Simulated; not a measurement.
Reactions of `N[SiH2]C[SeH]`.

Computed with an electronic-structure code on PBE0-D4/def2-TZVP structures; ΔE is electronic, products minus reactants. CCSD(T)/CBS adds triple-zeta CCSD(T) − MP2 to the extrapolated MP2 energy (def2 sets, frozen cores). This one scheme is used for every species. DFT in def2-TZVPP. For Se outer-core shells are correlated without core-valence functions, which leaves a few kJ/mol of doubt a bond. Scalar relativity is left out up to krypton. One conformer a species, not always the lowest.

| reaction | HF/CBS(def2) (kJ/mol) | PBE0-D4 (kJ/mol) |
| --- | --- | --- |
| `N[SiH2]C[SeH]` + `C#C` → `C#CC[SeH]` + `N[SiH3]` | 22 | 30 |
| `N[SiH2]C[SeH]` + `C1CO1` → `[SeH]C1CO1` + `C[SiH2]N` | 2 | 2 |
| `N[SiH2]C[SeH]` + `[SiH3]C[SiH2]Cl` → `[SiH3]C[SiH2][SeH]` + `N[SiH2]CCl` | 68 | 60 |
| `N[SiH2]C[SeH]` + `N=C[SiH3]` → `N=C[SiH2][SiH2]N` + `C[SeH]` | 6 | -10 |
| `N[SiH2]C[SeH]` + `C[SiH2]N` → `C[SiH](N)[SiH2]N` + `C[SeH]` | 23 | 7 |
| `N[SiH2]C[SeH]` + `C=NO` → `C=N[SiH2]N` + `OC[SeH]` | -155 | -114 |
| `N[SiH2]C[SeH]` + H₂O → `N[SiH2]CO` + H₂Se | 55 | 64 |
| `N[SiH2]C[SeH]` + `CC=N` → `CC(=N)[SeH]` + `C[SiH2]N` | -16 | -27 |
| `N[SiH2]C[SeH]` + `C#CF` → `N[SiH2]F` + `C#CC[SeH]` | -283 | -247 |
| `N[SiH2]C[SeH]` + `[OH][AlH][AlH2]` → `[AlH2][AlH][SeH]` + `N[SiH2]CO` | 71 | 62 |

(1) Give the CCSD(T)/CBS values in the same order. (Best estimate.)

Largest T1 diagnostic: 0.014, for `C=NO`.

Results:

(1) Computed: 38, 4, 64, 1, 19, -122, 74, -22, -267, 77 kJ/mol.

Wall times of runs on species here (3 to 15 atoms): PBE0-D4/def2-TZVPP single point (26 runs), 0.2 to 6.5 s each on 2 to 4 threads, plus one NVIDIA H100 GPU for one of the runs; PBE0-D4/def2-TZVP vibrational analysis (23 runs), 0.8 s to 3.5 min each on 2 to 4 threads. They ran on various AMD EPYC, Arm Neoverse and Intel Xeon processors (where recorded). Some hosts and some GPUs were shared, so the times are rough. The program was a development build.
